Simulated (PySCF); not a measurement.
Mean polarisability (bohr³) of eight silicon and germanium compounds: PBE beside M06-2X, computed with PySCF for isolated molecules in the bases named; differences from unrounded values. The eight are the first of their class met in an unordered collection, after screening for sound electronic states; none was chosen by its value. Each molecule has one DFT geometry for both levels.

| molecule | basis | M06-2X | PBE | difference |
|---|---|---|---|---|
| CH6GeO2Si, SMILES [GeH]1([CH3])[O][SiH2][O]1 | def2-TZVP | 63.9 | 68.4 | 4.4 |
| oxadisiletane (CH6OSi2), SMILES O1C[SiH2][SiH2]1 | def2-TZVP | 67.9 | 71.0 | 3.2 |
| C3H10OSi2, SMILES C[Si@H]1CO[C@H]1[SiH3] | def2-TZVP | 89.7 | 94.5 | 4.8 |
| CH6ClFOSi2, SMILES O[C@H]([SiH3])[Si@@H](F)Cl | def2-TZVP | 76.5 | 81.3 | 4.9 |
| C₂H₄ClFSi, SMILES C=C[Si@H](F)Cl | def2-TZVP | 57.9 | 60.6 | 2.7 |
| 2-chlorosilylethanol (C2H7ClOSi), SMILES C(C[SiH2]Cl)O | def2-TZVP | 65.1 | 68.5 | 3.4 |
| F2H4SSi2, SMILES F[SiH](F)S[SiH3] | def2-TZVP | 66.7 | 70.4 | 3.7 |
| C3H6F2Si, SMILES F[C@H]1[C@H](F)C1[SiH3] | def2-TZVP | 60.2 | 63.3 | 3.1 |

PBE lies below M06-2X in 0 and above it in 8 of the eight; the mean signed difference is 3.8 and the largest 4.9 bohr³.
